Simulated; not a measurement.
Ionisation ladder of polonium, from Po XXIII to Po XLIV. Each ion is in the ground configuration listed by NIST, and IE = E(next ion) - E(this ion). All-electron calculation, Dirac Kohn-Sham, PBE, spin-unpolarised, spherical densities, point nucleus; open shells are shared between the two j in proportion to 2j + 1. Program: a radial shooting solver on a logarithmic mesh with Libxc functionals.

| species | configuration | IE, Delta-SCF (eV) | -e(HOMO) (eV) | HOMO | IE, NIST (eV) | kind | error (eV) |
|---|---|---|---|---|---|---|---|
| Po XXIII | [Kr] 4d10 4f14 5s2 | 659.50 | 644.18 | 5s1/2 | 670 | theory | -10.5 |
| Po XXIV | [Kr] 4d10 4f14 5s1 | 690.37 | 674.88 | 5s1/2 | 700 | theory | -9.6 |
| Po XXV | [Kr] 4d10 4f14 | 786.05 | 757.67 | 4f7/2 | 740 | theory | +46.0 |
| Po XXVI | [Kr] 4d10 4f13 | 837.99 | 808.94 | 4f7/2 | 800 | theory | +38.0 |
| Po XXVII | [Kr] 4d10 4f12 | 891.12 | 861.39 | 4f7/2 | 870 | theory | +21.1 |
| Po XXVIII | [Kr] 4d10 4f11 | 945.41 | 915.01 | 4f7/2 | 930 | theory | +15.4 |
| Po XXIX | [Kr] 4d10 4f10 | 1000.8 | 969.79 | 4f7/2 | 990 | theory | +10.8 |
| Po XXX | [Kr] 4d10 4f9 | 1057.4 | 1025.7 | 4f7/2 | 1060 | theory | -2.6 |
| Po XXXI | [Kr] 4d10 4f8 | 1115.1 | 1082.7 | 4f7/2 | 1120 | theory | -4.9 |
| Po XXXII | [Kr] 4d10 4f7 | 1173.9 | 1140.9 | 4f7/2 | 1180 | theory | -6.1 |
| Po XXXIII | [Kr] 4d10 4f6 | 1233.7 | 1200.1 | 4f7/2 | 1250 | theory | -16.3 |
| Po XXXIV | [Kr] 4d10 4f5 | 1294.7 | 1260.4 | 4f7/2 | 1320 | theory | -25.3 |
| Po XXXV | [Kr] 4d10 4f4 | 1356.7 | 1321.8 | 4f7/2 | 1380 | theory | -23.3 |
| Po XXXVI | [Kr] 4d10 4f3 | 1419.7 | 1384.2 | 4f7/2 | 1440 | theory | -20.3 |
| Po XXXVII | [Kr] 4d10 4f2 | 1483.8 | 1447.7 | 4f7/2 | 1510 | theory | -26.2 |
| Po XXXVIII | [Kr] 4d10 4f1 | 1548.9 | 1512.2 | 4f7/2 | 1570 | theory | -21.1 |
| Po XXXIX | [Kr] 4d10 | 1879.6 | 1835.0 | 4d5/2 | 1865 | theory | +14.6 |
| Po XL | [Kr] 4d9 | 1941.9 | 1896.8 | 4d5/2 | 1923 | theory | +18.9 |
| Po XLI | [Kr] 4d8 | 2004.7 | 1959.2 | 4d5/2 | 1986 | theory | +18.7 |
| Po XLII | [Kr] 4d7 | 2068.2 | 2022.1 | 4d5/2 | 2052 | theory | +16.2 |
| Po XLIII | [Kr] 4d6 | 2132.3 | 2085.6 | 4d5/2 | 2115 | theory | +17.3 |
| Po XLIV | [Kr] 4d5 | 2196.9 | 2149.7 | 4d5/2 | 2177 | theory | +19.9 |

Reference values: NIST Atomic Spectra Database (exp. = measured, semi-emp. = semi-empirical, theory = theoretical value adopted there). The ionisation energy per charge of the ion left behind rises most, in proportion, at Po XXXIX ([Kr] 4d10), from 40.762 to 48.194 eV. Spin polarisation and multiplet splitting are left out, so open shells lie too high by an amount that depends on their filling. Sharing an open shell by 2j + 1 raises it above the true ground level by a part of the spin-orbit splitting, which enters the differences from NIST.

Beside tabulated values, note that spin-unpolarised runs miss the spin-polarisation part of the exchange energy of open shells.

Timing: 23 timed runs behind this took 0.15 to 0.2 s of wall time each (median 0.18 s), on one thread (processor not recorded).
